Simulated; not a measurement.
Results of a calculation; reference values are marked as such.
Species: Th13+. Configuration: [Xe] 4f14 5d9. Level of theory: Dirac Kohn-Sham, BLYP, spin-unpolarised, spherical densities, finite nucleus; open shells fill j = l - 1/2 first; Fermi nuclear charge, rms radius 5.7848 fm (a radial shooting solver on a logarithmic mesh with Libxc functionals).

Unscreened Slater integrals over Kohn-Sham orbitals (cm^-1). Large and small components are both included.

integral          value
F0(5d5/2,5d5/2)  219940
F2(5d5/2,5d5/2)  117550
F4(5d5/2,5d5/2)   80545
F0(5d5/2,5d3/2)  222710
F2(5d5/2,5d3/2)  118850
G2(5d5/2,5d3/2)  118530
G4(5d5/2,5d3/2)   81228
F0(5d5/2,5p3/2)  232720
F2(5d5/2,5p3/2)  123190
G1(5d5/2,5p3/2)  154790
G3(5d5/2,5p3/2)   98103
F0(5d5/2,5p1/2)  241300
G3(5d5/2,5p1/2)   90993
F0(5d3/2,5d3/2)  225650
F2(5d3/2,5d3/2)  120440
F0(5d3/2,5p3/2)  236200
F2(5d3/2,5p3/2)  125730
G1(5d3/2,5p3/2)  159260
G3(5d3/2,5p3/2)  101010
F0(5d3/2,5p1/2)  245360
G1(5d3/2,5p1/2)  151620
F0(5p3/2,5p3/2)  248800
F2(5p3/2,5p3/2)  134640
F0(5p3/2,5p1/2)  260060
G2(5p3/2,5p1/2)  133870
F0(5p1/2,5p1/2)  273930

The calculation behind this took 0.16 s of wall time on one thread (processor not recorded).
